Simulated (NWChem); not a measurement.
Species: Al2H2Cl4; SMILES of its parts [Cl][AlH][Cl].[Cl][AlH][Cl]

```xyz
8

Al     0.0000     1.2809     0.0000
Al     0.0000    -1.2809     0.0000
H      0.0000     0.0000     1.1660
Cl     1.8449     2.2531     0.0000
Cl    -1.8449     2.2531     0.0000
H      0.0000     0.0000    -1.1660
Cl     1.8449    -2.2531     0.0000
Cl    -1.8449    -2.2531     0.0000
```
Atoms are numbered in this order, from 1.

Program: NWChem. Pople sets run with spherical d functions. Medium grid unless said otherwise, to which SCAN and Minnesota functionals are sensitive. Coordinates come from a PBE0/def2-SVP optimisation. Hybrids' shares of exact exchange are those that their runs print; pure functionals count as 0. The functionals differ in more than this share.

```csv
row,share of exact exchange,highest occupied level (eV)
PBE/6-31G*,0.00,-8.12
RPBE/6-31G*,0.00,-8.08
B3LYP/6-31G*,0.20,withheld
MN15/6-31G*,0.44,-10.25
BHandHLYP/6-31G*,0.50,-10.79
Hartree-Fock/6-31G*,1.00,-12.84
```

### Question
Fit a straight line of the last column on the one before it, predict the withheld value, and compare with the run.

### Answer

1. Means of the 5 shown rows: x = 0.388, y = -10.016. Slope Σ(x − x̄)(y − ȳ)/Σ(x − x̄)² = -3.314/0.6909 = -4.797; intercept -8.155.
2. The shown rows scatter about the line by 0.123 (root mean square); the largest residual is -0.24, at BHandHLYP/6-31G*.
3. At x = 0.20 (B3LYP/6-31G*; inside the shown range) the line gives -9.11.
4. The run gives -9.22, -0.11 from the line, 0.9 times the scatter.
